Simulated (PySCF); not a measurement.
Dipole moment (D) of eight compounds of closed-shell metals: PBE beside B3LYP, computed with PySCF for isolated molecules in the bases named; differences from unrounded values. The eight are the first of their class met in an unordered collection, after screening for sound electronic states; none was chosen by its value, except that the dipole had to exceed 0.05 D. Each molecule has one DFT geometry for both levels.

```
molecule                                                                                                                                             basis  B3LYP   PBE  difference
----------------------------------------------------------------------------------------------------------------------------------------------  ----------  -----  ----  ----------
C₂H₆BrNZn, SMILES [N](C)(C)[Zn][Br]                                                                                                              def2-TZVP   1.91  1.92        0.01
Al(Cl)2(Me)(NH3) (CH₆AlCl₂N), SMILES N.[CH3][Al]([Cl])[Cl] (of its parts, which are bonded in the computed structure), neutral, multiplicity 1   def2-TZVP   5.97  5.87       -0.10
Zn(Br)(SeH) (BrHSeZn), SMILES [SeH][Zn][Br]                                                                                                     def2-TZVPD   1.14  1.13       -0.01
CH4AlClFN, SMILES [Al]([Cl])([F])[NH]C                                                                                                           def2-TZVP   2.48  2.48        0.00
Al(Cl)2(SeH) (AlCl2HSe), SMILES [Cl][Al]([Cl])[SeH]                                                                                              def2-TZVP   1.11   ___         ___
Al(Cl)2(OH)(NH3) (AlCl2H4NO), SMILES N.[OH][Al]([Cl])[Cl] (of its parts, which are bonded in the computed structure), neutral, multiplicity 1    def2-TZVP   5.05   ___         ___
Al(F)(OH)2(OH2) (AlFH₄O₃), SMILES O.[OH][Al]([OH])[F] (of its parts, which are bonded in the computed structure), neutral, multiplicity 1        def2-TZVP   2.43   ___         ___
BrH3SiZn, SMILES [SiH3][Zn][Br]                                                                                                                 def2-TZVPD   2.02  1.94       -0.09
```

Task: Complete the blanks. (An estimate is asked for; the answer gives what the named calculation found.)

Result: 
- Al(Cl)2(OH)(NH3) (AlCl2H4NO), SMILES N.[OH][Al]([Cl])[Cl] (of its parts, which are bonded in the computed structure), neutral, multiplicity 1, PBE: 5.03
- Al(Cl)2(OH)(NH3) (AlCl2H4NO), SMILES N.[OH][Al]([Cl])[Cl] (of its parts, which are bonded in the computed structure), neutral, multiplicity 1, difference: -0.03
- Al(Cl)2(SeH) (AlCl2HSe), SMILES [Cl][Al]([Cl])[SeH], PBE: 1.13
- Al(Cl)2(SeH) (AlCl2HSe), SMILES [Cl][Al]([Cl])[SeH], difference: 0.02
- Al(F)(OH)2(OH2) (AlFH₄O₃), SMILES O.[OH][Al]([OH])[F] (of its parts, which are bonded in the computed structure), neutral, multiplicity 1, PBE: 2.42
- Al(F)(OH)2(OH2) (AlFH₄O₃), SMILES O.[OH][Al]([OH])[F] (of its parts, which are bonded in the computed structure), neutral, multiplicity 1, difference: -0.01

PBE lies below B3LYP in 5 and above it in 2 of the eight; the mean signed difference is -0.03 and the largest -0.10 D.
